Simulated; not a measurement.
Basis sets compared for Al(NMe3)H3 (C3H12AlN). Total charge 0; singlet. Geometry PBE-D4/def2-SVP. The program on 4 threads of Arm Neoverse N1 on a shared host; times are rough, and most runs start from earlier orbitals.

```tsv
atom	x (Å)	y (Å)	z (Å)
Al1	0.697	-1.816	0.077
C2	1.062	1.060	-0.321
C3	-1.088	0.203	-1.063
C4	-0.641	0.474	1.311
N5	-0.054	0.141	-0.006
H6	0.707	2.114	-0.371
H7	1.507	0.775	-1.294
H8	1.841	0.972	0.460
H9	-0.638	-0.086	-2.032
H10	-1.898	-0.512	-0.825
H11	-1.512	1.229	-1.144
H12	-1.448	-0.246	1.545
H13	0.139	0.393	2.091
H14	-1.057	1.507	1.311
H15	1.765	-1.647	1.282
H16	1.289	-1.943	-1.425
H17	-0.670	-2.619	0.404
```

Another isomer (singlet) lies 1.78 eV lower at PBE0-D4/def2-TZVP; other spin states weren't run for this one.

Binding counts from free atoms (Al doublet, C triplet, N quartet, H doublet) in the same basis, without a counterpoise term.

| level | functions | energy (Eh) | HOMO (eV) | LUMO (eV) | binding per atom (eV) | wall time |
| --- | --- | --- | --- | --- | --- | --- |
| PBE-D4/def2-SVP | 134 | -418.1253 | -6.02 | -0.19 | 3.65 | 2.3 s |
| PBE0-D4/def2-SVP | 134 | -418.1869 | -7.29 | 0.64 | 3.61 | 2.9 s |

(1) Estimate the rows for PBE-D4/def2-TZVP (with forces), PBE0-D4/def2-TZVP.

Results:

(1) 
```csv
level,functions,energy (Eh),HOMO (eV),LUMO (eV),binding per atom (eV),wall time
PBE-D4/def2-TZVP (with forces),233,-418.4039,-6.10,-0.47,3.62,5.5 s
PBE0-D4/def2-TZVP,233,-418.4587,-7.35,0.33,3.58,6 s
```
